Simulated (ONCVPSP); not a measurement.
**Logarithmic derivatives: tellurium (Te), ONCV**

| Property | Result |
| --- | --- |
| Element | tellurium (Te) |
| Generator | ONCVPSP 4.0.1 |
| Type | optimised norm-conserving Vanderbilt (ONCV) |
| Functional | LDA (Perdew-Wang 92) |
| Relativity | non-relativistic |
| Frozen core | [Kr] |
| Valence charge | 16 |
| Reference configuration | 4d10 5s2 5p4 |
| Partial waves | 5s: rc 1.90 bohr, ncon 5, nbas 8, qcut 2.8 1/bohr, 2 projectors, debl 3.4 Ha; 5p: rc 1.95 bohr, ncon 3, nbas 6, qcut 3.6 1/bohr, 2 projectors, debl 1.4 Ha; 4d: rc 1.55 bohr, ncon 4, nbas 9, qcut 11.1 1/bohr, 3 projectors, debl 2.3 Ha; f scattering state at 0.38 Ha: rc 1.65 bohr, ncon 3, nbas 7, qcut 6.6 1/bohr, 2 projectors, debl 2.9 Ha |
| Local potential | polynomial inside 1.00 bohr (lpopt 5, dvloc0 3 Ha) |
| Core correction | polynomial model core, fcfact 0.65 |

The phase is arctan(r·R′/R) of the radial function R(r), unwrapped; energies in Ha, scanned from -3 to 5 Ha. A pole is an energy at which the radial function vanishes at the test radius. The pseudo phase is shifted by a multiple of π to meet the all-electron one at the reference energy, and phase errors are pseudo minus all-electron; the curves can meet again beyond the range given. Levels narrower than the energy grid can be missing from the lists of poles.

A narrow feature of the pseudo curve, probably an extra level, lies near -0.16 Ha in the p channel; the grid steps over it, so the window and error are not given (n/a).

Question: For each channel, where are the poles, and over which energies does the pseudopotential scatter like the atom?

Answer:

```csv
channel,radius (bohr),reference energy (Ha),"poles, all-electron","poles, pseudo",unbroken range about the reference energy with phases within 0.05 rad,phase error 1 Ha above the reference energy (rad)
s,1.93,-0.52,1.77,1.77,below 4.5,-0.001
p,1.98,-0.23,2.35,2.35,n/a,n/a
d,1.57,-1.61,-1.11,-1.11,the whole range,+0.000
f,1.67,0.38,1.94,1.94,the whole range,-0.001
```

Note: ghosts flagged at negative energy: s at -110.0 eV, p at -3.5 eV; no localised positive-energy state flagged. A true bound ghost makes a file unfit for plane-wave use.

Phases in the d channel:

| E (Ha) | all-electron | pseudo |
| --- | --- | --- |
| -2.98 | 1.002 | 1.002 |
| -2.76 | 0.894 | 0.894 |
| -2.54 | 0.709 | 0.709 |
| -2.32 | 0.356 | 0.356 |
| -2.10 | -0.272 | -0.272 |
| -1.88 | -0.889 | -0.889 |
| -1.66 | -1.233 | -1.233 |
| -1.44 | -1.417 | -1.417 |
| -1.22 | -1.530 | -1.530 |
| -1.00 | -1.607 | -1.607 |
| -0.78 | -1.667 | -1.667 |
| -0.56 | -1.718 | -1.718 |
| -0.34 | -1.763 | -1.763 |
| -0.12 | -1.807 | -1.807 |
| 0.10 | -1.851 | -1.851 |
| 0.32 | -1.899 | -1.899 |
| 0.54 | -1.952 | -1.952 |
| 0.76 | -2.014 | -2.014 |
| 0.98 | -2.090 | -2.090 |
| 1.20 | -2.184 | -2.184 |
| 1.42 | -2.308 | -2.308 |
| 1.64 | -2.472 | -2.472 |
| 1.86 | -2.692 | -2.692 |
| 2.08 | -2.971 | -2.971 |
| 2.30 | -3.284 | -3.284 |
| 2.52 | -3.578 | -3.578 |
| 2.74 | -3.817 | -3.817 |
| 2.96 | -3.997 | -3.997 |
| 3.18 | -4.130 | -4.130 |
| 3.40 | -4.230 | -4.230 |
| 3.62 | -4.306 | -4.306 |
| 3.84 | -4.366 | -4.366 |
| 4.06 | -4.415 | -4.415 |
| 4.28 | -4.455 | -4.455 |
| 4.50 | -4.488 | -4.488 |
| 4.72 | -4.516 | -4.516 |
| 4.94 | -4.541 | -4.541 |

The ONCVPSP run behind this took 5.2 s of wall time on one thread (processor not recorded).
